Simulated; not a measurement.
NiI2(THF)2 (C8H16I2NiO2), relaxed as a singlet with RKS r2SCAN-D4/def2-SVP, starting from the r2SCAN-D4/def2-SVP geometry of the neutral triplet. Force threshold 0.03 eV/Å.

In the def2 sets I takes a core potential; there is no spin–orbit coupling. The restricted singlet is unstable towards broken spin symmetry in Hartree–Fock (as tested in another run); at r2SCAN-D4/def2-SVP this wasn't settled. At r2SCAN-D4/def2-SVP a triplet of charge 0 lies 1.03 eV below the restricted singlet, each at its own geometry.

Start:

```xyz
29

Ni    0.961   -0.640    1.027
I     2.494   -2.316   -0.093
I     0.566    0.278    3.353
O    -0.850   -1.115    0.310
C    -1.495   -2.202    1.036
C    -2.320   -2.931   -0.013
C    -1.478   -2.734   -1.275
C    -1.020   -1.296   -1.123
H    -2.070   -1.757    1.860
H    -0.702   -2.846    1.455
H    -2.476   -3.988    0.247
H    -3.310   -2.457   -0.127
H    -0.602   -3.403   -1.263
H    -2.037   -2.903   -2.208
H    -0.056   -1.070   -1.603
H    -1.785   -0.575   -1.462
O     1.016    1.002   -0.123
C     2.323    1.645   -0.155
C     2.021    3.126   -0.316
C     0.693    3.264    0.434
C    -0.034    2.000    0.015
H     2.896    1.191   -0.976
H     2.830    1.431    0.802
H     2.822    3.757    0.095
H     1.894    3.384   -1.381
H     0.863    3.249    1.523
H     0.136    4.177    0.177
H    -0.756    1.622    0.754
H    -0.524    2.106   -0.969
```

```csv
step,energy (eV),largest force component (eV/Å),SCF passes
1,-69882.4434,1.598,97
2,-69882.6059,1.041,44
3,-69882.7406,0.321,40
4,-69882.8029,0.267,31
5,-69882.8776,0.359,30
6,-69882.9631,0.413,30
7,-69883.0725,0.252,30
8,-69883.1611,0.179,29
9,-69883.2263,0.122,30
10,-69883.2900,0.263,27
11,-69883.3477,0.216,27
12,-69883.3652,0.341,27
13,-69883.4263,0.323,27
14,-69883.4986,0.138,26
15,-69883.5257,0.070,27
16,-69883.5430,0.173,25
17,-69883.5522,0.100,23
18,-69883.5574,0.118,22
19,-69883.5632,0.105,22
20,-69883.5645,0.088,23
21,-69883.5691,0.063,24
22,-69883.5707,0.012,22
23,-69883.5719,0.032,23
24,-69883.5723,0.038,22
25,-69883.5725,0.015,23
```

Force components are those of the run's own axes.

End:

```
atom   x (Å)   y (Å)   z (Å)
 Ni1   1.104  -0.735   1.138
  I2   1.502  -3.081   1.825
  I3   2.831   0.193   2.650
  O4  -0.444  -1.253   0.062
  C5  -1.662  -1.786   0.636
  C6  -2.414  -2.344  -0.559
  C7  -1.269  -2.897  -1.411
  C8  -0.189  -1.836  -1.242
  H9  -2.168  -0.959   1.157
 H10  -1.393  -2.573   1.362
 H11  -3.147  -3.111  -0.267
 H12  -2.950  -1.541  -1.095
 H13  -0.915  -3.853  -0.991
 H14  -1.540  -3.057  -2.465
 H15   0.831  -2.248  -1.242
 H16  -0.265  -1.023  -1.986
 O17   0.807   1.010   0.308
 C18   1.811   1.689  -0.485
 C19   1.278   3.106  -0.612
 C20   0.637   3.315   0.763
 C21  -0.008   1.964   1.036
 H22   1.902   1.143  -1.436
 H23   2.771   1.654   0.058
 H24   2.075   3.830  -0.834
 H25   0.521   3.169  -1.412
 H26   1.418   3.509   1.516
 H27  -0.088   4.142   0.790
 H28   0.000   1.683   2.100
 H29  -1.036   1.890   0.637
```

By distances, no bond broke or formed. The bond that changes most is Ni1–I2, from 2.53 to 2.48 Å (atoms count from 1).

The force fell under the threshold at step 22, but the optimiser went on. No frequencies were taken in this run, so the end may be a saddle point.

It took 3 min on 2 threads of AMD EPYC 7R13 on a shared host and a share (18 GiB) of an NVIDIA H100 80GB HBM3, peak host memory 1 GiB.
